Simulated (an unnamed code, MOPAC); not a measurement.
drum (HSn)5(cyclopentylSn)O6(HCO2)6, neutral singlet in the gas phase. In the def2 sets core potentials replace the inner electrons of Sn.

Cartesian coordinates (Å):
```xyz
55

Sn     1.4944     0.1993    -0.0595
O      0.1459     1.8557    -0.2195
Sn    -1.9150     2.0361     0.2636
O     -2.6929     0.0562     0.1292
Sn    -1.7883    -1.8640     0.3174
O      0.2519    -1.5502    -0.1706
O      0.9699     0.1466    -2.1340
Sn     0.0577     2.0606    -2.3422
O     -1.9937     1.7401    -1.8539
Sn    -3.2282     0.0098    -1.9441
O     -1.8833    -1.6330    -1.8099
Sn     0.1890    -1.8286    -2.2811
O      3.0948     1.6499    -0.6331
O      2.1077     2.8861    -2.2828
C      3.0621     2.5495    -1.5209
H      4.0096     3.1325    -1.6560
O     -0.3705     4.2113    -2.0229
O     -1.6564     4.1991    -0.1319
C     -1.0322     4.7481    -1.0872
H     -1.0734     5.8676    -1.1074
O     -4.0212     2.7069     0.1755
O     -4.9071     1.3697    -1.4530
C     -4.9418     2.2937    -0.5893
H     -5.9255     2.8194    -0.4848
O     -4.8172    -1.4403    -1.4186
O     -3.8469    -2.6750     0.2422
C     -4.7917    -2.3431    -0.5320
H     -5.7386    -2.9301    -0.4149
O     -1.3854    -4.0157    -0.0153
O     -0.0961    -3.9948    -1.9032
C     -0.7247    -4.5486    -0.9550
H     -0.6949    -5.6686    -0.9462
O      2.2909    -2.5171    -2.1745
O      3.1756    -1.2002    -0.5298
C      3.2081    -2.1212    -1.3961
H      4.1841    -2.6638    -1.4920
H     -1.8313     2.2390     1.9690
H     -1.7078    -2.0217     2.0274
H     -0.0389     2.2017    -4.0516
H     -3.6346    -0.0234    -3.6131
H      0.1194    -2.0327    -3.9851
C      1.9669     0.2174     2.0533
C      3.4201     0.5974     2.3707
C      3.5360     0.2035     3.8556
C      2.6860    -1.0881     4.0002
C      1.7806    -1.1523     2.7330
H      1.2714     0.9746     2.4773
H      4.1115    -0.0139     1.7520
H      3.6510     1.6615     2.1685
H      3.1074     1.0135     4.4822
H      4.5870     0.0674     4.1804
H      2.0842    -1.0690     4.9305
H      3.3293    -1.9889     4.0608
H      0.7189    -1.3691     2.9646
H      2.1251    -1.9616     2.0574
```
Charge 0, multiplicity 1.

All levels are single points at this geometry (PBE-D3(BJ)/def2-SVP); Pople sets use spherical d functions. Orbital energies aren't observables, and empty levels follow the basis.

PM6 in MOPAC gives gap (eV) = 8.57.

**Question.** Estimate the gap (eV) from each of these levels: PBE-D3(BJ)/def2-SVP in the unnamed code; PBE0-D3(BJ)/def2-SVP in the unnamed code; AM1 in MOPAC; PM3 in MOPAC; PM7 in MOPAC.

**Answer.** 
| level | gap (eV) |
|---|---|
| PBE-D3(BJ)/def2-SVP in the unnamed code | 3.91 |
| PBE0-D3(BJ)/def2-SVP in the unnamed code | 5.96 |
| AM1 in MOPAC | 8.86 |
| PM3 in MOPAC | 8.35 |
| PM7 in MOPAC | 9.58 |
